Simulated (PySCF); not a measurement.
**Relaxation of singlet H2ThS**

These are results of B3LYP in PySCF with Th Stuttgart RSC 1997 with ECP60, S def2-SVP, H def2-SVP; scalar-relativistic core potentials, no spin–orbit coupling; density-fitted integrals, not measurements. A (50,194) grid was used.

A hand-made T-shaped (ligand arrangement 2) start, of C2v symmetry, held to at least that symmetry:

```xyz
4
charge 0 multiplicity 1, angstrom
Th    0.0000    0.0000   -0.2854
S     0.0000    0.0000    2.0846
H     2.0687    0.0000   -0.2132
H    -2.0687    0.0000   -0.2132
```

Optimiser trace:
| step | E − E(last) (kJ/mol) | largest gradient (Eh/bohr) |
| --- | --- | --- |
| 0 | 82.91 | 0.01208 |
| 1 | 74.02 | 0.01356 |
| 2 | 47.63 | 0.01114 |
| 3 | 42.17 | 0.01754 |
| 4 | 34.38 | 0.01726 |
| 5 | 8.83 | 0.00736 |
| 6 | 0.59 | 0.00336 |
| 7 | 0.21 | 0.00260 |
| 8 | 0.00 | 0.00021 |
| 9 | 0.00 | 0.00006 |

It ends at C2v with Th–H 2.121 Å (×2), Th–S 2.416 Å; H–Th–H 117.2°, H–Th–S 121.4° (×2). A frequency run shows 1 imaginary mode, down to 345i cm⁻¹, so it is a saddle point. Other isomers or separated fragments may lie lower.

Final geometry:
Z-matrix (Å, degrees; charge 0 multiplicity 1):
```
Th
S  1 2.4165
H  1 2.1206 2 121.40
H  1 2.1206 2 121.40 3 180.00
```

Stability towards spin polarisation was not tested. No spin–orbit coupling is included, which matters more the heavier the element.

The relaxation took roughly 100 core-seconds on a shared host.
